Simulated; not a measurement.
N4+, 3 electrons, occupied as [He] 2s1.

All-electron calculation, Dirac Kohn-Sham, PBEsol, spin-unpolarised, spherical densities, finite nucleus; Fermi nuclear charge, rms radius 2.5582 fm. Program: a radial shooting solver on a logarithmic mesh with Libxc functionals.

Energy parts (Ry):
total: -96.23414
kinetic: 96.20023
electron-nucleus: -205.71966
Hartree: 22.12042
exchange-correlation: -8.83513

Orbitals (lengths in bohr, moments of r in powers of bohr; r(90%) holds 90 % of the orbital's charge):
1s1/2: occ. 2; eigenvalue (Ry) -35.13587; r(90%) 0.409; small-component weight 5.89e-04
2s1/2: occ. 1; eigenvalue (Ry) -6.41071; r(90%) 1.62; small-component weight 1.01e-04
2p1/2: occ. 0; eigenvalue (Ry) -5.67168; r(90%) 1.56; small-component weight 9.21e-05
2p3/2: occ. 0; eigenvalue (Ry) -5.66850; r(90%) 1.56; small-component weight 9.20e-05

The highest occupied level is 2s1/2 at -87.222 eV. Summed over all electrons, <r^2> = 1.446 bohr^2, which gives a Langevin (diamagnetic) susceptibility term of -1.15 x 10^-6 cm^3/mol. The density falls to 0.001 e/bohr^3 at r = 2.16 bohr. The electron density at the nucleus is 209.7 e/bohr^3. For comparison, the ionisation energy in NIST's Atomic Spectra Database is 97.890 eV (measured). In exact Kohn-Sham theory the highest level is minus the ionisation energy, but local and semilocal functionals leave it too shallow, through self-interaction and a potential that decays too fast; potentials with the right tail come closer.

Beside tabulated values, note that spin-unpolarised runs miss the spin-polarisation part of the exchange energy of open shells.

The run behind this took 0.03 s on one thread (processor not recorded).
